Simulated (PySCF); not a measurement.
Input for PySCF:
```python
from pyscf import gto, scf, dft, solvent

mol = gto.M(
    atom='''
C    -1.44209683    0.84032721   -0.04070769
C    -0.62442104   -0.39934095   -0.26210605
S     1.12052965   -0.31877885    0.13867619
H    -2.47537234    0.64831189   -0.32425934
H    -1.08241087    1.67905353   -0.63779133
H    -1.43522247    1.15312254    1.00402028
H    -1.02072917   -1.25515785    0.30625628
H    -0.67367029   -0.73780235   -1.30878501
H     1.15803803    0.96701621    0.55862258
''',
    basis='def2-svp',
    charge=1,
    spin=1,
    verbose=4,
)

mf = dft.UKS(mol)
mf.xc = 'm062x'
mf = mf.PCM()
mf.with_solvent.method = 'IEF-PCM'
mf.with_solvent.eps = 8.93
mf.kernel()
```

### Question
What does this run give for the <S^2>, nuclear repulsion energy, Mulliken (on the basis functions themselves) charges in atom order?

### Answer

The <S^2> is 0.754 and the nuclear repulsion energy is 107.9705 Eh. The Mulliken (on the basis functions themselves) charges in atom order comes out as C1 -0.09, C2 -0.26, S3 0.48, H4 0.10, H5 0.09, H6 0.09, H7 0.18, H8 0.18, H9 0.21.

These values belong to the state on which the SCF converged, which isn't shown to be the lowest.
